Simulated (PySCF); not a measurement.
Ions at one geometry of Ra(SH)2

PySCF 2.14.0, RKS PBE0, Ra CRENBL with ECP78, S def2-SVP, H def2-SVP; non-relativistic Hamiltonian with scalar-relativistic core potentials where named; density fitting; no spin-orbit coupling; singlets restricted, open shells unrestricted. The geometry is relaxed for charge 0, singlet, vacuum:

```xyz
5

Ra    0.0000    0.0000   -0.5333
S     2.4675   -0.2180    1.0644
H     3.3105   -0.1448    0.0073
S    -2.4675    0.2180    1.0644
H    -3.3105    0.1448    0.0073
```

Energies count from the relaxed state; an electron taken off or put on is at rest in vacuum. Charges and spins are Mulliken's.

```
                     state  energy (eV)  spin squared  charge on Ra1 (e)  spin on Ra1 (e)  dipole about the centre of mass (D)
 charge 0, singlet, vacuum         0.00          0.00               0.96             0.00                                 9.89
charge +1, doublet, vacuum         7.65          0.76               1.30            -0.03                                 6.05
```

Question: What does the state charge -1, doublet, vacuum give?

Answer: energy (eV) -1.04, spin squared 0.75, charge on Ra1 (e) 0.09, spin on Ra1 (e) 0.98, dipole about the centre of mass (D) 2.19.

With an electron taken off (doublet) the charges change, summed by element, by Ra +0.33 e, S +0.52 e, H +0.14 e. The vertical ionisation energy is 7.65 eV, against −ε(HOMO) = 5.88 eV of the relaxed state. The level lies 1.8 eV too high, as is usual for semilocal functionals and global hybrids, which keep a self-interaction error.

With an electron put on (doublet) the charges change, summed by element, by Ra -0.87 e, S -0.10 e, H -0.03 e. The vertical electron affinity is 1.04 eV, against −ε(LUMO) = 2.09 eV of the relaxed state. The basis has no diffuse functions, which an added electron needs. The added electron's level lies above zero.

Open shells may have lower solutions than those found.

Run times: 4 timed runs behind this (inputs of 5 atoms) took 1.4 to 42 s of wall time each, on 2 threads of Arm Neoverse V1. The hosts were shared with other jobs.
